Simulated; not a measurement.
The first iterations of a band of C$_{2}$H$_{10}$O$_{2}$Si$_{2}$ (16 atoms, charge 0, multiplicity 1).

The calculation used UKS CAM-B3LYP-D4/STO-3G.

```json
{
  "movable images": "7",
  "climbing image": "yes",
  "spring": "5.0 eV/Å²",
  "optimiser": "quadratic models (default)",
  "start path": "through a guess of the saddle point",
  "force threshold": "0.05 eV/Å",
  "iteration limit": "37",
  "end points": "relaxed"
}
```

Image 0:

```xyz
16
Properties=species:S:1:pos:R:3
O -0.095 2.044 2.656
C -0.694 0.837 2.117
O 0.050 0.458 0.934
Si -0.499 -1.026 0.281
C 0.543 -1.321 -1.233
Si 0.891 0.225 -2.226
H -0.010 2.611 1.809
H -0.640 0.080 2.938
H -1.783 0.992 1.874
H -1.897 -0.919 -0.067
H -0.364 -2.083 1.256
H 0.038 -2.052 -1.872
H 1.493 -1.775 -0.939
H 1.754 1.113 -1.494
H 1.531 -0.118 -3.469
H -0.340 0.911 -2.521
```

Image 8:

```xyz
16
Properties=species:S:1:pos:R:3
O -1.151 1.741 1.365
C -0.356 0.898 2.165
O 0.278 -0.183 1.286
Si -1.156 -0.830 0.163
C 0.050 -1.226 -1.265
Si 0.897 0.262 -2.007
H -1.652 0.971 0.795
H 0.459 1.465 2.664
H -0.900 0.276 2.918
H 0.910 0.334 0.678
H -1.107 -2.134 0.832
H -0.527 -1.717 -2.055
H 0.811 -1.951 -0.959
H 1.522 1.018 -0.941
H 1.937 -0.088 -2.937
H -0.037 1.142 -2.657
```

| iteration | highest image above the first end (eV) | largest band force component (eV/Å) |
| --- | --- | --- |
| 1 | 52.657 | 124.003 |
| 2 | 15.857 | 25.334 |
| 3 | 8.499 | 14.052 |
| 4 | 4.534 | 6.167 |
| 5 | 3.386 | 2.421 |
| 6 | 3.808 | 1.889 |
| 7 | 4.414 | 1.284 |
| 8 | 4.246 | 2.662 |
| 9 | 3.924 | 2.233 |

**Question.** Does the band converge within its limit, and where does its top end?

**Answer.** It converged. It ended after 27 iterations with the highest image 3.642 eV above the first end. Neighbouring images differ by up to 3.6 eV, so the band resolves the path poorly. A vibrational analysis at the climbing image gives one clearly imaginary mode, 1325i cm⁻¹: a first-order saddle point. The orbitals stay closed-shell, which can raise the energy where a bond breaks towards radicals; this wasn't checked here. Limits of this set-up: minimal basis.

The run took 23 min on 1 thread of Arm Neoverse V1, with other jobs on the host, peak memory 0.23 GiB.
